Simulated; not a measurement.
```yaml
crystal:
  periodic: [true, true, true]
  atoms:
    - {symbol: Mg, position_ang: [0.031397, 0.928016, 0.960105]}
    - {symbol: Se, position_ang: [0.140172, 0.455211, -1.373665]}
    - {symbol: Se, position_ang: [-0.171570, -1.383227, 0.413570]}
basis:
  gaussian: {orbitals: def2-mTZVPP}
hamiltonian: {xc: {name: wB97X}}
scf: {omitted_lower_state_checks: [starts]}
```

```sh
$ dft run in.yaml --threads 4 --pin off --events-out ev --progress --plain --max-ram 3916MiB
```

Shortened log:

```
Error: YAML parse error: error: line 2 column 3: crystal: missing field `lattice` (a structure is typed as `lattice` and `atoms`, a molecule's as `atoms` in Å alone, or read from a run's directory, `checkpoint`)
 --> <input>:2:3
  |
1 | crystal:
2 |   periodic: [true, true, true]
  |   ^ crystal: missing field `lattice` (a structure is typed as `lattice` and `atoms`, a molecule's as `atoms` in Å alone, or read from a run's directory, `checkpoint`)
3 |   atoms:
4 |     - {symbol: Mg, position_ang: [0.031397, 0.928016, 0.960105]}
  |
```

In this input the species is marked periodic without a cell. The input was rejected before any iteration.

The run behind this (3 atoms in its input) lasted 0.05 s of wall time on 4 threads of Arm Neoverse V2. The host was shared, so the time is rough. The program was a development build.
